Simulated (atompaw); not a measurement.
Building the PAW (atompaw) potential for technetium (Tc) (PBE, scalar-relativistic).

```
Element                 : technetium
Generator               : atompaw 4.2.0.5
Type                    : PAW
Functional              : PBE
Relativity              : scalar-relativistic
Frozen core             : [Ar] 3d10
Valence charge          : 15
Reference configuration : 4s2 4p6 4d5 5s1.5 5p0 (charge +0.5)
Partial waves           : 4s (bound): rc 1.70 bohr; 5s (bound): rc 2.25 bohr; 4p (bound): rc 1.85 bohr; 5p (bound, empty): rc 2.25 bohr; 4d (bound): rc 2.25 bohr; 4d channel at 3.65 Ry: rc 2.25 bohr
Local potential         : troulliermartins scheme with l = 3 at -0.5 Ry, radius 1.90 bohr
Core correction         : smooth core density matched at 1.70 bohr
Augmentation charge     : besselshape compensation charge, radius 1.80 bohr; PAW radius 2.25 bohr; waves and projectors: custom polynom vanderbiltortho
```

All-electron outer shells of the reference configuration (PBE, scalar-relativistic, ld1.x):

```json
{"shell": "3d", "level (eV)": "-253.49", "outermost node (bohr)": "–", "outermost maximum (bohr)": "0.31"}
{"shell": "4s", "level (eV)": "-77.01", "outermost node (bohr)": "0.50", "outermost maximum (bohr)": "0.95"}
{"shell": "4p", "level (eV)": "-48.98", "outermost node (bohr)": "0.51", "outermost maximum (bohr)": "1.03"}
{"shell": "4d", "level (eV)": "-10.24", "outermost node (bohr)": "0.50", "outermost maximum (bohr)": "1.27"}
{"shell": "5s", "level (eV)": "-8.12", "outermost node (bohr)": "1.28", "outermost maximum (bohr)": "2.69"}
{"shell": "5p", "level (eV)": "-4.01", "outermost node (bohr)": "1.45", "outermost maximum (bohr)": "3.41"}
```

(1) Estimate the cutoffs (Ry, on a coarse ladder) from which the occupation-weighted sum of valence levels, in a spherical-Bessel basis at the reference potential, stays within 10 and 1 mRy of its value at 400 Ry.

(2) Does the potential have ghost states?

(3) Is the overlap operator S = 1 + Σ q|β⟩⟨β| positive definite (Bessel basis up to 400 Ry)?

Answers

(1) 35 Ry and 45 Ry.

(2) No extra level below or beside the all-electron valence levels (s, p, d, f tested).

(3) Yes: its lowest eigenvalue is 0.53 (s channel).

Time and hardware: the atompaw run behind this took 6.5 s of wall time on one thread (processor not recorded).
